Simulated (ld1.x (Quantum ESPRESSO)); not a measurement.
**Logarithmic derivatives: polonium (Po), TM semilocal**

Po (Z = 84), norm-conserving Troullier–Martins (semilocal form), made with ld1.x (Quantum ESPRESSO) 7.5 (LDA (PZ), scalar-relativistic). Core [Xe] 4f14 5d10, reference 6s2 6p3 (charge +1). Waves: 6s (bound): rc 1.70 bohr; 6p (bound): rc 2.20 bohr. Local part: the p channel. Core correction: Bessel-smoothed model core inside 1.20 bohr.

The phase is arctan(r·u′/u) with u = r·R(r), unwrapped; energies in Ry, scanned from -4 to 5 Ry. A pole is an energy at which the radial function vanishes at the test radius. The pseudo phase is shifted by a multiple of π to meet the all-electron one at the reference energy, and phase errors are pseudo minus all-electron; the curves can meet again beyond the range given. Levels narrower than the energy grid can be missing from the lists of poles.

```
channel  radius (bohr)  reference energy (Ry)  poles, all-electron  poles, pseudo  unbroken range about the reference energy with phases within 0.05 rad  phase error 1 Ry above the reference energy (rad)
      s           2.40                  -1.86                -0.35          -0.39                                                              below 1.9                                             -0.003
      p           2.40                  -0.97                 1.74           1.57                                                              below 3.3                                             -0.006
```

Phases in the p channel:

```
E (Ry)  all-electron  pseudo
 -4.00         1.293   1.290
 -3.52         1.258   1.255
 -3.04         1.209   1.206
 -2.56         1.133   1.129
 -2.08         0.997   0.993
 -1.60         0.707   0.703
 -1.12         0.000  -0.001
 -0.64        -0.836  -0.837
 -0.16        -1.210  -1.214
  0.32        -1.376  -1.383
  0.80        -1.468  -1.477
  1.28        -1.528  -1.540
  1.76        -1.573  -1.589
  2.24        -1.609  -1.631
  2.72        -1.642  -1.672
  3.20        -1.674  -1.719
  3.68        -1.708  -1.778
  4.16        -1.748  -1.867
  4.64        -1.798  -2.037
```

Time and hardware: the calculation behind this took 2.2 s on one thread (processor not recorded).
